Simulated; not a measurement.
All-electron atom: the berkelium ion Bk15+ in [Hg] 5f2.

Calculated with a radial shooting solver on a logarithmic mesh with Libxc functionals: Dirac Kohn-Sham, BLYP, spin-unpolarised, spherical densities, finite nucleus; open shells fill j = l - 1/2 first; Fermi nuclear charge, rms radius 5.82 fm (estimated from 0.836 A^(1/3) + 0.57 fm).

Energy parts (hartree):
total: -32137.4043
kinetic: 40540.0457
electron-nucleus: -83183.3857
Hartree: 11025.1484
exchange-correlation: -519.2126

Orbitals (lengths in bohr, moments of r in powers of bohr; <r^-3> diverges for s and p1/2):
\begin{tabular}{lrrrr}
orbital & occ. & eigenvalue (hartree) & <r^-3> & <r> \\ \hline
1s1/2 & 2 & -4850.666 & - & 0.01260 \\
2s1/2 & 2 & -933.0834 & - & 0.05203 \\
2p1/2 & 2 & -902.9993 & - & 0.04176 \\
2p3/2 & 4 & -719.3568 & 42910 & 0.05270 \\
3s1/2 & 2 & -247.2497 & - & 0.1358 \\
3p1/2 & 2 & -233.2444 & - & 0.1271 \\
3p3/2 & 4 & -190.3392 & 10900 & 0.1466 \\
3d3/2 & 4 & -168.1041 & 1950 & 0.1260 \\
3d5/2 & 6 & -159.6731 & 1452 & 0.1317 \\
4s1/2 & 2 & -72.46616 & - & 0.2934 \\
4p1/2 & 2 & -65.99581 & - & 0.2907 \\
4p3/2 & 4 & -54.48487 & 2970 & 0.3284 \\
4d3/2 & 4 & -44.19192 & 505.0 & 0.3228 \\
4d5/2 & 6 & -42.11266 & 365.3 & 0.3338 \\
4f5/2 & 6 & -28.56888 & 93.44 & 0.3178 \\
4f7/2 & 8 & -28.00111 & 86.83 & 0.3231 \\
5s1/2 & 2 & -24.14608 & - & 0.5961 \\
5p1/2 & 2 & -21.49443 & - & 0.6138 \\
5p3/2 & 4 & -18.49055 & 779.5 & 0.6870 \\
5d3/2 & 4 & -14.51712 & 117.3 & 0.7408 \\
5d5/2 & 6 & -14.04027 & 84.48 & 0.7628 \\
5f5/2 & 2 & -9.44888 & 15.99 & 0.8973 \\
5f7/2 & 0 & -9.35382 & 14.87 & 0.9082 \\
6s1/2 & 2 & -10.68341 & - & 1.143 \\
\end{tabular}

The highest occupied level is 5f5/2 at -257.12 eV. The density falls to 0.001 e/bohr^3 at r = 2.20 bohr.

The calculation behind this needed 0.18 s of wall time on one thread (processor not recorded).
